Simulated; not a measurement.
Reactions of C2H9BOSi (`CB(C)O[SiH3]`).

Computed with an electronic-structure code on PBE0-D4/def2-TZVP structures; ΔE is electronic, products minus reactants. CCSD(T)/CBS is the MP2 limit (def2-TZVPP, def2-QZVPP) plus CCSD(T) − MP2 in def2-TZVPP, frozen cores. This one scheme is used for every species. DFT in def2-TZVPP. B3LYP here is the variant with VWN-RPA as its local correlation; programs differ in this. Elements past krypton have def2 core potentials. For As, Ga, In, Mo, Sn outer-core shells are correlated without core-valence functions, which leaves a few kJ/mol of doubt a bond. Scalar relativity is left out up to krypton. One conformer a species, not always the lowest.

```tsv
reaction	B3LYP-D4 (kJ/mol)	PBE0-D4 (kJ/mol)	PBE-D4 (kJ/mol)	CCSD(T)/CBS(def2) (kJ/mol)
`CB(C)O[SiH3]` + acetic acid → `O=C(O)C[SiH3]` + `CB(C)O`	93	81	76	89
`CB(C)O[SiH3]` + `[OH][Ga]([Cl])[Cl]` → `CB(C)O` + `[SiH3][O][Ga]([Cl])[Cl]`	-15	-16	-14	-16
`CB(C)O[SiH3]` + CH₃NH₂ → `CNB(C)C` + silanol	2	-2	-5	0
`CB(C)O[SiH3]` + `[SnH4]` → `[SiH3][SnH3]` + `CB(C)O`	55	39	32	50
`CB(C)O[SiH3]` + `F[SiH2]P` → `F[SiH]([SiH3])P` + `CB(C)O`	81	63	54	83
`CB(C)O[SiH3]` + `CCl` → `CB(C)CCl` + silanol	136	129	126	131
`CB(C)O[SiH3]` + `CO[AsH2]` → `CO[AsH][SiH3]` + `CB(C)O`	66	52	45	65
`CB(C)O[SiH3]` + `O[Si]1(O)CO1` → `O[Si]1(O[SiH3])CO1` + `CB(C)O`	-22	-21	-20	-21
`CB(C)O[SiH3]` + `[O]=[Mo]([OH])(=[S])[Cl]` → `CB(Cl)O[SiH3]` + `[CH3][Mo](=[O])([OH])=[S]`	35	32	36	29
`CB(C)O[SiH3]` + `[CH3][InH][CH2][SiH3]` → `CB(C)C[SiH3]` + `[CH3][InH][O][SiH3]`	42	43	39	42
```

Largest T1 diagnostic: 0.025, for `[CH3][Mo](=[O])([OH])=[S]`, so its coupled-cluster energy is less sure.

Wall-clock times of runs on species here (5 to 16 atoms): PBE-D4/def2-TZVPP single point (25 runs), 0.71 to 5.5 s each on 2 to 4 threads, plus one NVIDIA H100 GPU for one of the runs; PBE0-D4/def2-TZVP vibrational analysis (21 runs), 16 s to 13 min each on 2 to 4 threads, plus one NVIDIA H100 GPU for one of the runs. They ran on various AMD EPYC, Arm Neoverse and Intel Xeon processors (where recorded). Some hosts and some GPUs were shared with other jobs. The program was a development build.
